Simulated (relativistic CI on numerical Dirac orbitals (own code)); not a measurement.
## Electric-dipole lines of Og XLVII

Computed by Dirac-Coulomb-Breit CI, orbitals from a KLI potential per configuration, a model potential for QED, unscaled Slater integrals (own radial code, finite nucleus).

CI space (outside the closed core [Kr] 4d10 4f14): 5s2.5p6.5d4, 5s2.5p6.5d3.5f, 5s2.5p5.5d5, 5s2.5p6.5d3.5g, 5s2.5p6.5d3.6s, 5s.5p6.5d5, 5s2.5p6.5d2.5f.6s, 5s2.5p6.5d3.6p, 5s.5p6.5d4.5f, 5s2.5p6.5d2.6s2, 5s2.5p6.5d.5f.6s2, 5s2.5p6.5d.5g.6s2, 5s2.5p6.5d.6s2.6p, 5p6.5d6, 5p5.5d7. Double excitations out of closed p, d and f shells are left out; levels of such configurations are missing from the list, as are those of other unlisted configurations, and high levels can miss mixing partners.

| λ vac (nm) | Lower | Upper | A (s⁻¹) | log gf | S velocity/length |
| --- | --- | --- | --- | --- | --- |
| 3.8514 | 5s2.5p6.5d4 3F_3 [5] | 5s2.5p6.5d3.5f 3F°_4 [197] | 1.40e+12 | 0.45 | 0.74 |
| 3.8793 | 5s2.5p6.5d4 3P_0 [1] | 5s2.5p6.5d3.5f 3D°_1 [80] | 8.82e+12 | 0.78 | 0.72 |
| 3.8883 | 5s2.5p6.5d4 5D_2 [4] | 5s2.5p6.5d3.5f 3G°_3 [189] | 3.51e+12 | 0.75 | 0.73 |
| 3.8910 | 5s2.5p6.5d4 5D_2 [4] | 5s2.5p6.5d3.5f 3D°_2 [188] | 2.65e+12 | 0.48 | 0.72 |
| 3.8926 | 5s2.5p6.5d4 3F_4 [3] | 5s2.5p6.5d3.5f 3I°_5 [184] | 9.21e+12 | 1.36 | 0.74 |
| 3.8941 | 5s2.5p6.5d4 5D_1 [2] | 5s2.5p6.5d3.5f 5D°_0 [167] | 9.64e+12 | 0.34 | 0.74 |
| 3.8978 | 5s2.5p6.5d4 3F_3 [5] | 5s2.5p6.5d3.5f 3G°_4 [191] | 5.32e+12 | 1.04 | 0.73 |
| 3.9016 | 5s2.5p6.5d4 3F_3 [5] | 5s2.5p6.5d3.5f 3G°_3 [189] | 2.76e+12 | 0.64 | 0.71 |
| 3.9035 | 5s2.5p6.5d4 3F_4 [3] | 5s2.5p6.5d3.5f 3G°_4 [180] | 1.68e+12 | 0.54 | 0.71 |
| 3.9061 | 5s2.5p6.5d4 5D_1 [2] | 5s2.5p6.5d3.5f 5P°_1 [164] | 3.25e+12 | 0.35 | 0.71 |
| 3.9070 | 5s2.5p6.5d4 5D_2 [4] | 5s2.5p6.5d3.5f 3F°_2 [186] | 2.81e+12 | 0.51 | 0.73 |
| 3.9085 | 5s2.5p6.5d4 5D_2 [4] | 5s2.5p6.5d3.5f 3D°_1 [183] | 2.75e+12 | 0.28 | 0.72 |
| 3.9115 | 5s2.5p6.5d4 5D_1 [2] | 5s2.5p6.5d3.5f 3D°_2 [161] | 3.17e+12 | 0.56 | 0.73 |
| 3.9225 | 5s2.5p6.5d4 3F_3 [5] | 5s2.5p5.5d5 3F°_4 [182] | 1.49e+12 | 0.49 | 0.73 |
| 3.9323 | 5s2.5p6.5d4 5D_1 [2] | 5s2.5p6.5d3.5f 5F°_1 [155] | 3.83e+12 | 0.43 | 0.72 |
| 3.9336 | 5s2.5p6.5d4 5D_2 [4] | 5s2.5p6.5d3.5f 3P°_1 [177] | 3.98e+12 | 0.44 | 0.74 |
| 3.9461 | 5s2.5p6.5d4 3F_4 [3] | 5s2.5p6.5d3.5f 3H°_4 [170] | 2.80e+12 | 0.77 | 0.71 |
| 3.9621 | 5s2.5p6.5d4 3F_4 [3] | 5s2.5p6.5d3.5f 3F°_4 [166] | 2.97e+12 | 0.80 | 0.72 |
| 3.9868 | 5s2.5p6.5d4 5D_2 [4] | 5s2.5p6.5d3.5f 3F°_3 [162] | 1.72e+12 | 0.46 | 0.73 |
| 3.9897 | 5s2.5p6.5d4 5D_2 [4] | 5s2.5p5.5d5 3D°_3 [160] | 1.30e+12 | 0.34 | 0.73 |
| 3.9918 | 5s2.5p6.5d4 3F_3 [5] | 5s2.5p6.5d3.5f 3F°_4 [166] | 1.39e+12 | 0.48 | 0.74 |
| 4.0033 | 5s2.5p6.5d4 3F_3 [5] | 5s2.5p6.5d3.5f 3D°_2 [161] | 3.25e+12 | 0.59 | 0.72 |
| 4.2350 | 5s2.5p6.5d4 3F_4 [3] | 5s2.5p6.5d3.5f 3G°_3 [103] | 9.32e+11 | 0.24 | 0.71 |
| 4.5802 | 5s2.5p6.5d4 3H_5 [10] | 5s2.5p6.5d3.5f 3F°_4 [197] | 1.03e+12 | 0.46 | 0.70 |
| 4.5969 | 5s2.5p6.5d4 3H_5 [10] | 5s2.5p5.5d5 3G°_5 [194] | 9.25e+11 | 0.51 | 0.68 |
| 4.6218 | 5s2.5p6.5d4 1I_6 [11] | 5s2.5p5.5d5 3G°_5 [194] | 2.31e+12 | 0.91 | 0.68 |
| 4.7142 | 5s2.5p6.5d4 1I_6 [11] | 5s2.5p6.5d3.5f 3I°_6 [181] | 1.26e+12 | 0.74 | 0.69 |
| 4.7707 | 5s2.5p6.5d4 3F_4 [3] | 5s2.5p5.5d5 1F°_3 [75] | 7.72e+11 | 0.27 | 0.67 |
| 4.7811 | 5s2.5p6.5d4 1I_6 [11] | 5s2.5p6.5d3.5f 3K°_7 [171] | 1.05e+12 | 0.73 | 0.70 |
| 4.8352 | 5s2.5p6.5d4 3F_4 [3] | 5s2.5p6.5d3.5f 3H°_5 [68] | 7.69e+11 | 0.47 | 0.68 |

Terms are leading LS components. Brackets give the number of a level in order of energy, since labels repeat. The list gives strong lines, with weight on those to low levels, among the lowest 200 of 1963 levels, so that lines to higher ones, which can be the strongest, are missing. Levels whose partners in the same complex of configurations lie outside the list can be far off, and so can their lines. Rates are taken at the computed energies, electric ones in the length gauge. A velocity-to-length ratio far from 1 marks an uncertain rate.

At this charge energies of transitions that change n are usually good to better than 1 %, and those within a shell (Δn = 0) to a few per cent.

LS names give the leading component of a level, which can be under half, so a name can repeat, a term be missing and a line seem to break the LS rules.

Timing: the calculation behind this took 3 s on one thread of Intel Xeon Platinum 8259CL (Skylake/Cascade Lake). The host was shared, so the time is rough.
